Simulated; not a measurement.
Reactions of C2H10BNSi, SMILES `CB(C)[SiH2]N`.

Program: an electronic-structure code. Geometries: PBE0-D4/def2-TZVP. ΔE: electronic, gas phase. CCSD(T)/CBS adds triple-zeta CCSD(T) − MP2 to the extrapolated MP2 energy (def2 sets, frozen cores). This one scheme is used for every species. DFT in def2-TZVPP. def2 core potentials past Kr. For Br, Ge, Sn outer-core shells are correlated without core-valence functions, which leaves a few kJ/mol of doubt a bond. Scalar relativity is left out up to krypton. Each species was taken in one conformer, which may not be the lowest. Close contacts that the SMILES don't draw, and that count in the energies: S···B 2.35 Å in `CB(C)CS`.

| reaction | PBE-D4 (kJ/mol) | ωB97X-V (kJ/mol) | CCSD(T)/CBS(def2) (kJ/mol) |
| --- | --- | --- | --- |
| `CB(C)[SiH2]N` + `N[Si]F` → `CB(C)[SiH2]F` + `N[Si]N` | -12 | -13 | -13 |
| `CB(C)[SiH2]N` + H₂S → `CB(C)S` + `N[SiH3]` | -116 | -119 | -121 |
| `CB(C)[SiH2]N` + `S[CH2][GeH3]` → `CB(C)CS` + `N[SiH2][GeH3]` | -82 | -72 | -74 |
| `CB(C)[SiH2]N` + `Cl[CH2][SnH3]` → `N[SiH2]CCl` + `C[B](C)[SnH3]` | -45 | -46 | -50 |
| `CB(C)[SiH2]N` + `N=C(F)S` → `N=C(F)S[SiH2]N` + `CBC` | -88 | -97 | -98 |
| `CB(C)[SiH2]N` + `O[SiH2][SiH3]` → `N[SiH2]O[SiH2][SiH3]` + `CBC` | -139 | -160 | -162 |
| `CB(C)[SiH2]N` + `O[SiH3]` → `N[SiH2]O[SiH3]` + `CBC` | -133 | -155 | -157 |
| `CB(C)[SiH2]N` + `OCO` → `N[SiH2]OCO` + `CBC` | -111 | -132 | -133 |
| `CB(C)[SiH2]N` + `BC[SiH](N)Cl` → `N[SiH2]C[SiH](N)Cl` + `BB(C)C` | -16 | -19 | -18 |
| `CB(C)[SiH2]N` + `Cl[SiH2]Br` → `CB[SiH2]N` + `C[SiH](Cl)Br` | -7 | -11 | -11 |

Largest T1 diagnostic: 0.014, for `N=C(F)S`.

Wall times of runs on species here (3 to 15 atoms): PBE-D4/def2-TZVPP single point (28 runs), 0.2 to 7.5 s each on 2 to 4 threads, plus one NVIDIA H100 GPU for 2 of the runs; PBE0-D4/def2-TZVP vibrational analysis (21 runs), 2.9 s to 6.3 min each on 2 to 4 threads. They ran on various AMD EPYC, Arm Neoverse and Intel Xeon processors (where recorded). Some hosts and some GPUs were shared with other jobs. The program was a development build.
